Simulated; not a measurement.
Candidate structures and what became of them. [GeO2Cl]−. Multiplicity 1 throughout.

Level of theory: PBE/def2-TZVPD, restricted as run.

|  | start | first stationary point | final structure | point group | ΔE (kcal/mol) |
|---|---|---|---|---|---|
| A | T-shaped, trans Cl/O | minimum | same bonds, planar with angles of 110°, 110° and 140° | C2v | 0.0 |
| B | T-shaped, trans O/O | minimum | same bonds, planar with angles of 110°, 110° and 140° | C2v | 0.0 |
| C | pyramidal, angles summing to 284° | minimum | same bonds, planar with angles of 110°, 110° and 140° | C2v | 0.0 |
| D | trigonal planar | minimum | same bonds, planar with angles of 110°, 110° and 140° | C2v | 0.0 |

ΔE is the electronic energy of the final structure above the lowest one found. Bonds are judged by distance (1.2 times the sum of covalent radii, 1.32 for bridging hydrogen, 1.5 where pieces are held stiffly; atoms across a flat four-ring of two O, N, S or halogen bridges, and doubly bridged s-block atoms, are not joined). A few starts can't show that the lowest structure is among them.
